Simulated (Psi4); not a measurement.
F2Si, triplet, geometry from GFN2-xTB (the spin is typed, not shown lowest).

Input for Psi4:
```
memory 2 GB

molecule {
0 3
  Si   -0.03269801   -0.01543688    0.55306998
  F     1.10572363   -0.70625359   -0.38634522
  F    -1.05486006    0.73026650   -0.47398585
}

set basis cc-pvdz
set reference uks

energy('bhhlyp')
print_variables()
```

What does this run give for the nuclear repulsion energy, number of basis functions?


```
Property                        Value
-------------------------  ----------
nuclear repulsion energy   98.3405 Eh
number of basis functions          46
```

The nuclear repulsion energy follows from the geometry alone, and the number of basis functions from the elements and the basis set. Neither depends on the state on which the SCF converges.
